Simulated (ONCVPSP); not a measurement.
## Building the ONCV potential for Cs (PBEsol, scalar-relativistic).

The input file (ONCVPSP 4.0.1):

```
# ATOM AND REFERENCE CONFIGURATION
# atsym  z   nc   nv     iexc    psfile
  Cs 55.00   10    2  -116133      upf
#
#   n    l    f
    1    0    2.00
    2    0    2.00
    2    1    6.00
    3    0    2.00
    3    1    6.00
    3    2   10.00
    4    0    2.00
    4    1    6.00
    4    2   10.00
    5    0    2.00
    5    1    6.00
    6    0    1.00
#
# PSEUDOPOTENTIAL AND OPTIMIZATION
# lmax
    2
#
#   l,   rc,      ep,       ncon, nbas, qcut
    0    3.65    0.00    4    7    2.20
    1    2.65    0.00    4    8    5.00
    2    3.00    0.02    3    6    3.40
#
# LOCAL POTENTIAL
# lloc, lpopt,  rc(5),   dvloc0
    4    3    2.40    0.00
#
# VANDERBILT-KLEINMAN-BYLANDER PROJECTORs
# l, nproj, debl
    0    1    0.50
    1    2    3.20
    2    2    1.60
#
# MODEL CORE CHARGE
# icmod, fcfact, rcfact
    2    0.30    1.05
#
# LOG DERIVATIVE ANALYSIS
# epsh1, epsh2, depsh
   -2.00    5.00    0.02
#
# OUTPUT GRID
# rlmax, drl
    6.00    0.01
#
# TEST CONFIGURATIONS
# ncnf
    4
# nvcnf
#   n    l    f
    2
    5    1    6.00
    6    0    0.00
#
    2
    5    1    6.00
    6    0    0.50
#
    3
    5    1    6.00
    6    0    0.00
    6    1    1.00
#
    2
    5    1    5.00
    6    0    1.00
#
```

Command:

```bash
oncvpsp.x < Cs.dat > Cs.out
```

The program printed (shortened: citation, most of the input echo, consistency checks and plot data are left out):

```
ONCVPSP  (Optimized Norm-Conservinng Vanderbilt PSeudopotential)
scalar-relativistic version 4.0.1

#   n    l    f        energy (Ha)
    1    0    2.00    -1.3150013E+03
    2    0    2.00    -2.0628265E+02
    2    1    6.00    -1.8507109E+02
    3    0    2.00    -4.2877236E+01
    3    1    6.00    -3.6052324E+01
    3    2   10.00    -2.6029033E+01
    4    0    2.00    -8.0854203E+00
    4    1    6.00    -5.9028092E+00
    4    2   10.00    -2.7268396E+00
    5    0    2.00    -9.8445606E-01
    5    1    6.00    -4.9778437E-01
    6    0    1.00    -7.6577460E-02

Reference configufation results
  iterations    31
  all-electron total energy (Ha)   -7.78380505D+03

Begin loop to  construct optimized pseudo wave functions
and semi-local pseudopoentials for all angular momenta

Calculating optimized projector #   1

 for l=   0

    Fraction of norm inside rc  0.141178
    Optimizing pswf for qcut=   2.20 a_B^-1,  ecut=   2.43 Ha

optimize: ERROR ps0norm > uunorm, code will stop
```

The run stopped because the continuity conditions at rc already need more norm inside rc than the all-electron wave has, so norm conservation cannot be met.

The run took about 0.58 s on one core of a shared server CPU.
